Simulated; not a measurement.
Lv, configuration [Rn] 5f14 6d10 7s2 7p4 (a chosen configuration; the ground configuration is not known).

Method: Dirac Kohn-Sham, HCTH/407, spin-unpolarised, spherical densities, point nucleus; open shells are shared between the two j in proportion to 2j + 1; computed with a radial shooting solver on a logarithmic mesh with Libxc functionals.

Energy parts (eV):
| part | energy |
|---|---|
| total | -1429590.52 |
| kinetic | 2220418.35 |
| electron-nucleus | -4129126.14 |
| Hartree | 500458.68 |
| exchange-correlation | -21341.40 |

Orbitals (lengths in bohr, moments of r in powers of bohr; r(90%) holds 90 % of the orbital's charge):
orbital     occ.  eigenvalue (eV)       <r>   <1/r>  r(90%)  small-component weight
1s1/2          2        -213524.6  0.009008   215.6  0.0174                2.31e-01
2s1/2          2        -44253.07   0.03703   58.51  0.0604                5.75e-02
2p1/2          2        -42856.76   0.02853   57.87  0.0507                5.76e-02
2p3/2          4        -29412.45   0.04281   30.00  0.0699                4.19e-02
3s1/2          2        -11956.26   0.09917   19.97   0.148                2.02e-02
3p1/2          2        -11352.24   0.09168   19.71   0.141                2.01e-02
3p3/2          4        -8074.275    0.1172   12.29   0.176                1.54e-02
3d3/2          4        -7267.148   0.09962   12.19   0.155                1.53e-02
3d5/2          6        -6740.390    0.1063   11.21   0.164                1.44e-02
4s1/2          2        -3485.923    0.2132   8.356   0.306                7.93e-03
4p1/2          2        -3203.020    0.2091   8.182   0.305                7.81e-03
4p3/2          4        -2256.519    0.2552   5.671   0.368                5.99e-03
4d3/2          4        -1860.403    0.2461   5.507   0.363                5.76e-03
4d5/2          6        -1715.703    0.2578   5.156   0.379                5.41e-03
4f5/2          6        -1196.753    0.2366   4.950   0.359                5.05e-03
4f7/2          8        -1153.618    0.2421   4.820   0.367                4.91e-03
5s1/2          2        -945.4228    0.4193   3.838   0.590                3.07e-03
5p1/2          2        -819.8124    0.4259   3.700   0.604                2.94e-03
5p3/2          4        -540.9883    0.5143   2.732   0.727                2.20e-03
5d3/2          4        -371.0665    0.5390   2.535   0.775                1.95e-03
5d5/2          6        -333.1296    0.5640   2.390   0.810                1.81e-03
5f5/2          6        -129.9157    0.6331   2.050   0.945                1.39e-03
5f7/2          8        -121.3310    0.6479   1.996   0.967                1.34e-03
6s1/2          2        -193.0915    0.8370   1.733    1.17                9.79e-04
6p1/2          2        -146.1363    0.8869   1.610    1.25                8.73e-04
6p3/2          4         -82.1812     1.106   1.200    1.57                5.76e-04
6d3/2          4         -29.6556     1.355  0.9639    1.98                3.82e-04
6d5/2          6         -24.0126     1.447  0.8959    2.13                3.35e-04
7s1/2          2         -21.8486     1.941  0.6782    2.78                1.90e-04
7p1/2    1.33333         -10.7621     2.315  0.5616    3.40                1.30e-04
7p3/2    2.66667          -4.0874     3.389  0.3743    5.20                5.70e-05

The highest occupied level is 7p3/2 at -4.087 eV. Summed over all electrons, <r^2> = 98.20 bohr^2, which gives a Langevin (diamagnetic) susceptibility term of -77.8 x 10^-6 cm^3/mol.

Cost: the run behind this took 0.17 s of wall time on one thread (processor not recorded).
